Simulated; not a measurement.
Molecule: C7H13 (charge 0, doublet). SMILES: CC(CCC=[CH])C
Geometry: optimised at B3LYP-D3(BJ)/def2-TZVP.

Dipole moments at this geometry, in debye (magnitudes).

```tsv
level	program	dipole (D)
r2SCAN/def2-TZVPD	unnamed code	0.72
CAM-B3LYP/def2-TZVPD	unnamed code	0.70
LC-wPBE/def2-TZVPD	unnamed code	___
wB97X-V/def2-TZVPD	unnamed code	0.70
CCSD(T)/aug-cc-pVDZ	unnamed code	___
```

Some entries are withheld; supply them.


- LC-wPBE/def2-TZVPD, dipole (D): 0.69
- CCSD(T)/aug-cc-pVDZ, dipole (D): 0.63
